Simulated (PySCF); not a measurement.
Compound: C6HF5.
Numbering: `[F:1][c:2]1[cH:3][c:4]([F:5])[c:6]([F:7])[c:8]([F:9])[c:10]1[F:11]`

Structure used (PBE0-D3(BJ)/def2-SVP), in Å, numbered top down from 1:
```xyz
12
C6HF5 angstrom
F     -1.038    2.386   -0.774
C     -0.549    1.217   -0.391
C     -1.373    0.275    0.210
C     -0.833   -0.943    0.603
F     -1.596   -1.858    1.179
C      0.517   -1.228    0.403
F      1.027   -2.387    0.777
C      1.331   -0.270   -0.201
F      2.610   -0.523   -0.395
C      0.804    0.957   -0.603
F      1.586    1.855   -1.176
H     -2.430    0.488    0.371
```

NICS is the negative of the GIAO shielding at a point without a nucleus: at the ring centre (0) and 1 Å above and below it (1); zz is the component along the ring normal. Level: GIAO PBE0/pcSseg-1 (PySCF, non-relativistic, gas phase) on the PBE0-D3(BJ)/def2-SVP geometry, one conformer.

Ring bond lengths (Å), with Mayer bond orders in brackets: C2–C3 1.389 (1.41), C3–C4 1.389 (1.41), C4–C6 1.394 (1.35), C6–C8 1.395 (1.33), C8–C10 1.395 (1.33), C10–C2 1.394 (1.35).

Problem. Give the NICS values of each ring in ppm.

Solution. 
| ring | type | NICS(0) | NICS(1), two faces | NICS(1)zz, two faces | rms pucker (Å) | centre to ring atoms, mean (Å) |
| --- | --- | --- | --- | --- | --- | --- |
| C2–C3–C4–C6–C8–C10 | 6-membered carbocycle; formal bonds all aromatic | -16.0 | -11.7 / -11.7 | -24.6 / -24.6 | 0.00 | 1.39 |

Problem. What can be read from them?

Solution. 
- C2–C3–C4–C6–C8–C10: mean NICS(1)zz -24.6 ppm, shielded. For a flat ring without four-coordinate atoms the NICS criterion counts such a value as aromatic.

Problem. And the bond-length index? HOMA takes Krygowski's 1993 parameters.

Solution. 
- C2–C3–C4–C6–C8–C10: HOMA 0.99 = 1 − EN − GEO, with mean bond length 1.392 Å, EN = α(Ropt − mean)² = 0.005 and GEO = α × variance = 0.002. The geometric and the magnetic index point the same way.

Problem. At the second NICS(1) probe listed for ring C2–C3–C4–C6–C8–C10, 1 Å off the ring, what do the in-plane components average?

Solution. The isotropic value is a third of the trace: (3 × -11.7 − (-24.6))/2 = -5.2 ppm.

Problem. List the ring angles and the Hirshfeld charges of the ring atoms.

Solution. 
- C2–C3–C4–C6–C8–C10: C2 121.0° (+0.074 e), C3 119.2° (-0.084 e), C4 121.0° (+0.074 e), C6 119.2° (+0.051 e), C8 120.5° (+0.062 e), C10 119.2° (+0.051 e); sum 720.0° against 720° for a flat convex ring.

Problem. How do the values depend on the level or the medium?

Solution. 
| level | NICS(0), C2–C3–C4–C6–C8–C10 | mean NICS(1)zz, C2–C3–C4–C6–C8–C10 |
| --- | --- | --- |
| PBE0/pcSseg-1, gas | -16.0 | -24.6 |
| mPW1PW91/pcSseg-2, gas | -16.5 | -24.2 |

The geometry is the same throughout.

Wall times with 12 atoms in the input: PBE0/pcSseg-1 NMR shielding, 15 s; mPW1PW91/pcSseg-2 NMR shielding, 43 s. They ran on 2 threads of AMD EPYC 7R13. The times give a sense of scale, and aren't a controlled comparison. The hosts were shared with other jobs, which can slow a run.
